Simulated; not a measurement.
PBE exchange is replaced step by step with exact exchange (0 % is PBE, 25 % PBE0; no dispersion term), basis def2-SVP. System: Mn(bpy)Br2 (C10H8Br2MnN2). Charge 0, multiplicity 6. Geometry: PBE-D4/def2-SVP.

Geometry of the sextet:

```xyz
23

Mn    0.8011   -1.1624   -2.0933
N     1.2409   -0.9435    0.0168
C     2.1590   -1.6937    0.6558
C     2.2792   -1.7035    2.0486
C     1.3880   -0.9242    2.8050
C     0.4153   -0.1676    2.1439
C     0.3662   -0.1910    0.7364
C    -0.6235    0.5658   -0.0624
C    -1.4105    1.6119    0.4573
C    -2.3145    2.2680   -0.3841
C    -2.4006    1.8795   -1.7314
C    -1.5739    0.8464   -2.1830
N    -0.7233    0.1949   -1.3670
H     2.8015   -2.3189    0.0150
H     3.0525   -2.3199    2.5283
H     1.4408   -0.9197    3.9038
H    -0.3146    0.4209    2.7161
H    -1.3006    1.9227    1.5052
H    -2.9366    3.0883    0.0035
H    -3.0908    2.3746   -2.4289
H    -1.5675    0.5297   -3.2385
Br    0.6843   -3.5501   -2.1643
Br    1.6277    0.1918   -3.8826
```

HOMO and LUMO are taken over both spins.

```json
{"exact exchange (%)": "0", "HOMO (eV)": "-4.44", "LUMO (eV)": "-3.62", "gap (eV)": "0.83", "⟨S²⟩": "8.775"}
{"exact exchange (%)": "5", "HOMO (eV)": "-4.73", "LUMO (eV)": "-3.51", "gap (eV)": "1.22", "⟨S²⟩": "8.774"}
{"exact exchange (%)": "10", "HOMO (eV)": "-5.02", "LUMO (eV)": "-3.40", "gap (eV)": "1.62", "⟨S²⟩": "8.772"}
{"exact exchange (%)": "15", "HOMO (eV)": "-5.31", "LUMO (eV)": "-3.28", "gap (eV)": "2.03", "⟨S²⟩": "8.769"}
{"exact exchange (%)": "25", "HOMO (eV)": "-5.89", "LUMO (eV)": "-3.02", "gap (eV)": "2.86", "⟨S²⟩": "8.766"}
{"exact exchange (%)": "35", "HOMO (eV)": "-6.45", "LUMO (eV)": "-2.75", "gap (eV)": "3.70", "⟨S²⟩": "8.764"}
{"exact exchange (%)": "50", "HOMO (eV)": "-7.29", "LUMO (eV)": "-2.32", "gap (eV)": "4.97", "⟨S²⟩": "8.762"}
```

Timing: 7 timed runs behind this (inputs of 23 atoms) took 9 to 12 s of wall time each (median 10 s), on one NVIDIA H100 GPU, with 2 threads of AMD EPYC 7R13. Of these: PBE-D4/def2-SVP single point, 10 s. Launch command: `dft run in.yaml --threads 2 --pin off --events-out ev --progress --plain --max-ram 32768MiB --backend cuda --devices 0, --max-vram 18GiB`. The hosts and some GPUs were shared with other jobs. The program was a development build.
